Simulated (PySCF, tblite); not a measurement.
Compound: C5H8O2Si.
Atom-mapped SMILES: `[CH3:1][C:2]#[C:3][CH2:4][C:5](=[O:6])[O:7][SiH3:8]` (hydrogens: H9, H10, H11 on C1; H12, H13 on C4; H14, H15, H16 on Si8)

Computed with GFN2-xTB (tblite), gas phase: Langevin dynamics at 200 K from the optimised GFN2-xTB geometry, time step 0.5 fs, friction 0.01 fs⁻¹, 2000 steps. Over the second half of the run the saved frames average 201 K.

Frame at 250 fs, instantaneous temperature 201 K:
```
atom  x, y, z in Å
C1      2.743    0.805    0.393
C2      1.695   -0.181    0.446
C3      0.739   -0.908    0.561
C4     -0.494   -1.704    0.617
C5     -1.411   -0.968   -0.263
O6     -1.468   -1.052   -1.469
O7     -2.171   -0.148    0.367
Si8    -3.168    0.893   -0.543
H9      3.373    0.609    1.212
H10     2.294    1.792    0.522
H11     3.334    0.768   -0.571
H12    -0.874   -1.792    1.655
H13    -0.287   -2.685    0.307
H14    -4.369    0.167   -0.979
H15    -3.225    1.886    0.472
H16    -2.579    1.618   -1.653
```

Frame at 425 fs, instantaneous temperature 143 K:
```
atom  x, y, z in Å
C1      2.578    0.752    0.705
C2      1.423   -0.159    0.785
C3      0.469   -0.836    0.910
C4     -0.794   -1.600    0.977
C5     -1.817   -1.214   -0.036
O6     -2.114   -1.893   -0.985
O7     -2.403   -0.005    0.223
Si8    -3.665    0.913   -0.292
H9      3.517    0.253    0.827
H10     2.446    1.631    1.320
H11     2.561    1.184   -0.281
H12    -1.089   -1.526    2.038
H13    -0.561   -2.701    0.792
H14    -4.761    0.085   -0.736
H15    -3.895    1.892    0.752
H16    -3.191    1.804   -1.406
```

Frame at 625 fs, instantaneous temperature 220 K:
```
atom  x, y, z in Å
C1      2.692    0.698    0.597
C2      1.538   -0.111    0.694
C3      0.510   -0.711    0.722
C4     -0.652   -1.575    0.789
C5     -1.805   -0.976    0.016
O6     -2.067   -1.308   -1.114
O7     -2.439   -0.030    0.710
Si8    -3.668    0.715   -0.239
H9      3.619    0.164    0.536
H10     2.666    1.293    1.550
H11     2.564    1.387   -0.204
H12    -1.067   -1.674    1.830
H13    -0.428   -2.544    0.309
H14    -4.828   -0.137   -0.541
H15    -3.957    1.717    0.722
H16    -2.943    1.385   -1.404
```

Frame at 800 fs, instantaneous temperature 160 K:
```
atom  x, y, z in Å
C1      2.817    0.760    0.908
C2      1.581   -0.015    0.942
C3      0.581   -0.619    1.212
C4     -0.565   -1.542    1.260
C5     -1.636   -0.982    0.282
O6     -1.866   -1.410   -0.839
O7     -2.268    0.092    0.809
Si8    -3.616    0.834    0.191
H9      3.631    0.077    0.601
H10     2.935    1.212    1.884
H11     2.718    1.417    0.095
H12    -0.929   -1.638    2.253
H13    -0.244   -2.469    0.767
H14    -4.606   -0.006   -0.514
H15    -4.155    1.305    1.476
H16    -3.086    1.910   -0.707
```

Frame at 1000 fs, instantaneous temperature 160 K:
```
atom  x, y, z in Å
C1      2.763    1.025    1.129
C2      1.610    0.141    1.032
C3      0.694   -0.606    0.880
C4     -0.472   -1.407    0.670
C5     -1.674   -0.683    0.137
O6     -2.423   -1.126   -0.676
O7     -1.843    0.416    0.794
Si8    -3.021    1.597    0.728
H9      3.586    0.535    0.533
H10     3.088    1.284    2.145
H11     2.493    1.896    0.639
H12    -0.792   -1.746    1.689
H13    -0.249   -2.284    0.126
H14    -4.264    0.973    1.144
H15    -2.406    2.472    1.690
H16    -3.337    2.167   -0.543
```

Question: What do single points at PBE0/pcSseg-1 (PySCF, gas phase) give on these frames?

Answer: 
```csv
t (fs),GFN2-xTB E above start (eV),DFT E above lowest frame (eV),HOMO (eV),LUMO (eV),dipole (D)
250,0.39,0.18,-7.44,-0.15,1.88
425,0.45,0.15,-7.55,-0.45,2.33
625,0.38,0.00,-7.34,-0.16,1.41
800,0.36,0.12,-7.40,-0.32,1.81
1000,0.35,0.14,-7.28,0.01,2.66
```

The two levels order the frames alike by energy but for pairs within 0.08 eV at one level; measured from each level's lowest frame they differ by 0.14 eV at most. The HOMO–LUMO gap runs from 7.08 to 7.29 eV. These are instantaneous structures, not minima.

Question: And the isotropic GIAO shieldings (ppm) from the same runs?

Answer: 
| atom | 250 fs | 425 fs | 625 fs | 800 fs | 1000 fs | mean | range |
| --- | --- | --- | --- | --- | --- | --- | --- |
| C1 | 181.6 | 184.7 | 184.9 | 183.1 | 182.1 | 183.3 | 3.3 |
| C2 | 98.5 | 101.7 | 99.3 | 96.6 | 101.1 | 99.4 | 5.1 |
| C3 | 106.1 | 110.3 | 111.3 | 106.8 | 108.8 | 108.7 | 5.2 |
| C4 | 162.3 | 155.8 | 152.9 | 151.9 | 160.0 | 156.6 | 10.4 |
| C5 | 12.6 | 15.0 | 5.0 | 6.1 | 18.9 | 11.5 | 13.9 |
| O6 | -99.8 | -163.8 | -119.9 | -144.7 | -104.5 | -126.5 | 64.0 |
| O7 | 129.8 | 162.6 | 122.2 | 138.9 | 168.7 | 144.4 | 46.5 |
| Si8 | 388.0 | 397.2 | 385.6 | 385.9 | 389.0 | 389.1 | 11.6 |
| H9 | 30.5 | 30.4 | 30.2 | 29.3 | 28.7 | 29.8 | 1.8 |
| H10 | 29.4 | 30.0 | 28.7 | 29.5 | 29.6 | 29.4 | 1.3 |
| H11 | 28.8 | 30.2 | 30.2 | 30.7 | 31.0 | 30.2 | 2.2 |
| H12 | 28.2 | 27.9 | 27.6 | 29.1 | 27.9 | 28.1 | 1.5 |
| H13 | 29.7 | 27.4 | 28.0 | 28.0 | 29.8 | 28.6 | 2.4 |
| H14 | 26.7 | 26.6 | 26.6 | 26.3 | 26.8 | 26.6 | 0.5 |
| H15 | 27.5 | 26.8 | 27.7 | 26.8 | 27.2 | 27.2 | 0.9 |
| H16 | 26.8 | 26.2 | 25.9 | 26.2 | 26.9 | 26.4 | 1.0 |

The cost below is that of the whole dynamics run. The run took 11 s of wall time on one thread, Arm Neoverse V2 (aarch64), shared host, and the process peaked at 0.18 GiB of memory.
